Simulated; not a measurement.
All-electron atom: Pu33+ in [Kr] 4d10 4f14 5s1. All-electron calculation, Dirac Kohn-Sham, exchange-only PBE, spin-unpolarised, spherical densities, finite nucleus; Fermi nuclear charge, rms radius 5.8948 fm. Program: a radial shooting solver on a logarithmic mesh with Libxc functionals.

Unscreened Slater integrals over Kohn-Sham orbitals (cm^-1). Large and small components are both included.

| integral | value |
|---|---|
| F0(5s1/2,5s1/2) | 336190 |
| F0(5s1/2,4f7/2) | 401760 |
| G3(5s1/2,4f7/2) | 47204 |
| F0(5s1/2,4f5/2) | 402940 |
| G3(5s1/2,4f5/2) | 46177 |
| F0(5s1/2,4d5/2) | 398790 |
| G2(5s1/2,4d5/2) | 49581 |
| F0(4f7/2,4f7/2) | 605180 |
| F2(4f7/2,4f7/2) | 316870 |
| F4(4f7/2,4f7/2) | 205800 |
| F6(4f7/2,4f7/2) | 150240 |
| F0(4f7/2,4f5/2) | 609430 |
| F2(4f7/2,4f5/2) | 318530 |
| F4(4f7/2,4f5/2) | 206740 |
| G2(4f7/2,4f5/2) | 315290 |
| G4(4f7/2,4f5/2) | 204740 |
| G6(4f7/2,4f5/2) | 149450 |
| F0(4f7/2,4d5/2) | 585170 |
| F2(4f7/2,4d5/2) | 291630 |
| F4(4f7/2,4d5/2) | 189220 |
| G1(4f7/2,4d5/2) | 310940 |
| G3(4f7/2,4d5/2) | 209970 |
| G5(4f7/2,4d5/2) | 152870 |
| F0(4f5/2,4f5/2) | 613810 |
| F2(4f5/2,4f5/2) | 320340 |
| F4(4f5/2,4f5/2) | 207810 |
| F0(4f5/2,4d5/2) | 588890 |
| F2(4f5/2,4d5/2) | 291880 |
| F4(4f5/2,4d5/2) | 188870 |
| G1(4f5/2,4d5/2) | 307840 |
| G3(4f5/2,4d5/2) | 208010 |
| G5(4f5/2,4d5/2) | 151470 |
| F0(4d5/2,4d5/2) | 575530 |
| F2(4d5/2,4d5/2) | 293440 |
| F4(4d5/2,4d5/2) | 198590 |

Cost: the run behind this took 0.16 s (wall time) on one thread (processor not recorded).
